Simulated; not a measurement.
`O/C(F)=N/[SiH3]` + `NC(Cl)=[Se]` → `[SiH3]NC(Cl)=[Se]` + `N=C(O)F`  (ligand exchange at the Si–N bond)

Isolated molecules relaxed with PBE0-D4/def2-TZVP; ΔE leaves out vibrations. CCSD(T)/CBS adds triple-zeta CCSD(T) − MP2 to the extrapolated MP2 energy (def2 sets, frozen cores). DFT in def2-TZVPP. HSE06 is defined as in plane-wave codes. For Se outer-core shells are correlated without core-valence functions, which leaves a few kJ/mol of doubt a bond. Scalar relativity is left out up to krypton. One conformer a species, not always the lowest.

| level | ΔE (kJ/mol) | difference from CCSD(T)/CBS |
| --- | --- | --- |
| B97M-V | 6.2 | 5.9 |
| PBE0-D4 | 5.0 | 4.7 |
| HSE06-D4 | 5.0 | 4.7 |
| CAM-B3LYP-D4 | 7.2 | 6.9 |
| ωB97X-V | 5.9 | 5.6 |
| ωB97M-V | 4.8 | 4.5 |
| PBE0 | 8.0 | 7.7 |
| HSE06 | 7.9 | 7.6 |
| CAM-B3LYP | 10.5 | 10.2 |
| RPA@PBE/def2-TZVPP | -1.8 | -2.1 |
| MP2/def2-SVP | -1.3 | -1.6 |
| CCSD(T)/def2-SVP | -2.9 | -3.2 |
| MP2/def2-TZVPP | -0.4 | -0.7 |
| HF/def2-QZVPP | 13.8 | 13.5 |
| MP2/CBS(def2) | 0.5 | 0.2 |
| CCSD/CBS(def2) | 2.2 | 1.9 |
| CCSD(T)/CBS | 0.3 | 0 |

Largest T1 diagnostic among the species: 0.016.

Leaving LDA and LC-ωPBE aside and taking each functional with its dispersion term where it has one, the values, not all of them listed here, spread over 5.3 kJ/mol, from revPBE-D4 to CAM-B3LYP-D4. At CCSD(T), def2-SVP lies −3.2 kJ/mol from the extrapolated value and def2-TZVPP −0.9 kJ/mol.

CCSD(T)/CBS has its own doubt, a few kJ/mol and more with outer-core shells, so smaller differences from it don't rank the levels.

Wall times of runs on species here (6 to 9 atoms): revPBE-D4/def2-TZVPP single point (4 runs), 1.8 to 2.3 s each; CAM-B3LYP-D4/def2-TZVPP single point (4 runs), 1.4 to 4.4 s each; wB97M-V/def2-TZVPP single point (4 runs), 4.7 to 19 s each; PBE0-D4/def2-TZVP vibrational analysis (4 runs), 36 s to 2.8 min each. They ran on 2 to 4 threads of various AMD EPYC and Arm Neoverse processors (where recorded). Some hosts were shared, and the program was a development build.
